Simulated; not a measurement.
Relaxation path of H8O2Si3 (intended: SMILES O[SiH2][SiH2]O[SiH3]) (H6 moved onto Si3). Level of theory: PBE0/def2-TZVP, restricted.

SMILES: O[SiH2][SiH2]O[SiH3]
```xyz
13

O      3.4364     0.3530    -0.9713
Si     2.3380    -0.0355     0.2887
Si     0.2460     0.0821    -0.4818
O     -0.8432    -0.3079     0.7910
Si    -2.4195    -0.1911     0.1128
H      0.6887     0.4922     0.8587
H      2.5045     0.9145     1.3989
H      2.6038    -1.4001     0.7671
H      0.0999    -0.8746    -1.5907
H      0.0006     1.4513    -0.9630
H     -2.5724    -1.1493    -0.9941
H     -2.6708     1.1784    -0.3647
H     -3.4119    -0.5131     1.1486
```
Charge 0, spin multiplicity 1.

Energy above the end point at the optimiser's evaluations (trial steps that it rejected included):

```tsv
evaluation	kcal/mol
1	157.81
3	95.09
5	74.48
8	61.45
10	50.82
12	20.37
14	2.74
16	0.44
18	0.38
21	0.38
23	0.38
25	0.37
27	0.37
29	0.37
31	0.35
34	0.28
36	0.24
38	0.20
40	0.16
42	0.12
44	0.09
47	0.06
49	0.02
51	0.01
53	0.01
55	0.01
57	0.00
60	0.00
62	0.00
64	0.00
```

Distances along the way (Å):

```
evaluation  O1–H6  Si2–Si3  O1–Si3  Si2–H6
----------  -----  -------  ------  ------
1            3.30     2.23    3.24    1.82
13           2.52     2.88    1.67    1.47
26           2.56     3.16    1.62    1.49
38           2.56     3.16    1.62    1.49
51           2.56     3.14    1.63    1.49
64           2.55     3.13    1.63    1.48
```

Outcome: it rearranges, SMILES [SiH3]O[SiH2]O[SiH3]; minimum (C2). The intended structure (SMILES O[SiH2][SiH2]O[SiH3]) lies 31.7 kcal/mol higher at this level.
